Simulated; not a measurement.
Isoelectronic series with 57 electrons, each ion in its NIST ground configuration. Method: Dirac Kohn-Sham, PBEsol, spin-unpolarised, spherical densities, finite nucleus; open shells fill j = l - 1/2 first; Fermi nuclear charge, rms radius of each element as measured or else 0.836 A^(1/3) + 0.57 fm; computed with a radial shooting solver on a logarithmic mesh with Libxc functionals. Total energies (hartree) and mean radii <r> (bohr):

| ion | configuration | E (hartree) | 4f7/2 | 4f5/2 | 4d5/2 |
|---|---|---|---|---|---|
| W17+ | [Kr] 4d10 4f11 | -16052.7856 | 0.5248 | 0.5200 | 0.4994 |
| Re18+ | [Kr] 4d10 4f11 | -16588.6299 | 0.5068 | 0.5021 | 0.4875 |
| Os19+ | [Kr] 4d10 4f11 | -17135.0636 | 0.4902 | 0.4856 | 0.4762 |
| Ir20+ | [Kr] 4d10 4f11 | -17692.2828 | 0.4749 | 0.4703 | 0.4654 |
| Pt21+ | [Kr] 4d10 4f11 | -18260.3200 | 0.4606 | 0.4561 | 0.4550 |
| Au22+ | [Kr] 4d10 4f11 | -18839.3454 | 0.4473 | 0.4429 | 0.4451 |
| Hg23+ | [Kr] 4d10 4f11 | -19429.4464 | 0.4349 | 0.4305 | 0.4355 |
| Tl24+ | [Kr] 4d10 4f11 | -20030.8008 | 0.4232 | 0.4189 | 0.4264 |
| Pb25+ | [Kr] 4d10 4f11 | -20643.5008 | 0.4123 | 0.4080 | 0.4176 |
| Bi26+ | [Kr] 4d10 4f11 | -21267.7200 | 0.4019 | 0.3976 | 0.4092 |
| Po27+ | [Kr] 4d10 4f11 | -21903.5547 | 0.3922 | 0.3879 | 0.4012 |
| At28+ | [Kr] 4d10 4f11 | -22551.3457 | 0.3829 | 0.3787 | 0.3934 |
| Rn29+ | [Kr] 4d10 4f11 | -23210.6950 | 0.3741 | 0.3699 | 0.3859 |
| Fr30+ | [Kr] 4d10 4f11 | -23882.5397 | 0.3658 | 0.3616 | 0.3787 |
| Ra31+ | [Kr] 4d10 4f11 | -24566.6510 | 0.3579 | 0.3536 | 0.3718 |
| Ac32+ | [Kr] 4d10 4f11 | -25263.5295 | 0.3503 | 0.3461 | 0.3651 |
| Th33+ | [Kr] 4d10 4f11 | -25972.5494 | 0.3431 | 0.3388 | 0.3586 |
| Pa34+ | [Kr] 4d10 4f11 | -26695.2223 | 0.3361 | 0.3319 | 0.3524 |
| U35+ | [Kr] 4d10 4f11 | -27430.0198 | 0.3295 | 0.3253 | 0.3463 |

Run times: 19 timed runs behind this took 0.09 to 0.11 s of wall time each (median 0.1 s), on one thread (processor not recorded).
